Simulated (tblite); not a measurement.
Species: C8H15P.
Numbering: `[CH3:1][CH:2]1[CH2:3][P:4]([CH:5]2[CH2:6][CH2:7][CH2:8]2)[CH2:9]1` (hydrogens: H10, H11, H12 on C1; H13 on C2; H14, H15 on C3; H16 on C5; H17, H18 on C6; H19, H20 on C7; H21, H22 on C8; H23, H24 on C9)

Geometry (GFN2-xTB, Å), atoms numbered from 1 in this order:
```xyz
24
C8H15P angstrom
C      3.4822   -0.2710   -0.0833
C      1.9801   -0.2210    0.1413
C      1.1463   -1.0309   -0.8681
P     -0.0885    0.3652   -1.0935
C     -1.1981   -0.0295    0.3555
C     -2.1992    1.1050    0.6365
C     -3.2825    0.2984   -0.0917
C     -2.3728   -0.9364   -0.0517
C      1.3273    1.1446   -0.1393
H      3.7259    0.0448   -1.0958
H      3.9932    0.3884    0.6159
H      3.8549   -1.2833    0.0614
H      1.7694   -0.5456    1.1635
H      0.7361   -1.9748   -0.5108
H      1.6917   -1.2127   -1.7949
H     -0.6099   -0.3691    1.2114
H     -2.4041    1.2332    1.6985
H     -1.9546    2.0752    0.2036
H     -4.2401    0.2084    0.4173
H     -3.4493    0.6543   -1.1063
H     -2.2558   -1.4758   -0.9920
H     -2.6497   -1.6430    0.7294
H      1.0467    1.7334    0.7333
H      1.9389    1.7621   -0.7985
```

Computed with GFN2-xTB (tblite): harmonic, unscaled wavenumbers at the GFN2-xTB geometry, gas phase. Against measured fundamentals such values can be off by several per cent, at times by over 20. One conformer, not necessarily the lowest.

Harmonic wavenumbers (cm⁻¹): 35.0, 63.3, 88.3, 134.7, 191.0, 219.0, 271.7, 285.7, 347.6, 424.7, 525.2, 644.7, 710.2, 715.6, 752.1, 753.7, 813.3, 844.2, 852.2, 885.8, 957.9, 975.3, 989.2, 1000.3, 1000.6, 1036.6, 1046.7, 1058.5, 1095.4, 1109.2, 1136.9, 1169.0, 1174.3, 1174.8, 1182.9, 1204.0, 1206.5, 1225.7, 1244.9, 1263.3, 1263.5, 1273.3, 1325.4, 1410.0, 1440.7, 1445.3, 1468.0, 1471.5, 1489.3, 1498.1, 1502.4, 2924.0, 2946.1, 2972.5, 2975.1, 2977.1, 2978.5, 2984.3, 2986.0, 2994.3, 2997.6, 3010.1, 3018.1, 3023.5, 3025.2, 3030.5.

A = 3618, B = 757.2, C = 722.4 MHz; mass 142.091 u (most abundant isotopes); point group Cs, symmetry number 1.

Problem. Zero-point energy?

Solution. ½Σν̃ = 46120 cm⁻¹ = 551.72 kJ/mol.

Problem. Give the ideal-gas entropy at 200 K and 1 bar in the rigid-rotor, harmonic-oscillator model (classical rotation).

Solution. Translation 162.37, rotation 118.35, vibration 82.97: S = 363.7 J/(mol K).

Problem. And Cp and H(200 K) − H(0)?

Solution. Cp = 117.10 J/(mol K), of which vibrations give 83.84 (their classical limit is 66 R = 548.8); H(200 K) − H(0) = 15.33 kJ/mol without the zero-point energy, 8.68 from vibrations.

Problem. Blend soft modes into free rotors: weight 1/[1 + (100 cm⁻¹/ν̃)⁴] for the oscillator and the rest for a rotor with moment μB/(μ + B), μ = h/(8π²ν), B = 10⁻⁴⁴ kg m². What vibrational entropy results?

Solution. 74.94 J/(mol K) in place of 82.97, which changes −T·S at 200 K by +1.61 kJ/mol.

Problem. How do the functions run with temperature in this model?

Solution. 
```csv
T (K),S (J/(mol K)),Cp (J/(mol K)),H − H(0) (kJ/mol),G − H(0) (kJ/mol),ln q(vib)
150,333.1,97.0,9.99,-39.97,3.44
250,392.3,141.4,21.78,-76.31,6.06
298.15,419.5,167.8,29.21,-95.86,7.31
400,476.8,224.9,49.24,-141.50,10.01
600,586.4,315.8,103.87,-247.94,15.54
900,732.3,402.7,212.75,-446.34,23.87
```

q(vib) and H(0) count from the zero-point level.

Problem. Which modes carry the vibrational entropy at 200 K?

Solution. 35.0 cm⁻¹: 19.80; 63.3 cm⁻¹: 14.93; 88.3 cm⁻¹: 12.23; 134.7 cm⁻¹: 8.89; 191.0 cm⁻¹: 6.30; 219.0 cm⁻¹: 5.34 J/(mol K); the other 60 give 15.47 together.

Hindered rotation and anharmonicity are outside this model. Other conformers, if any are populated, would add a mixing term that is left out.
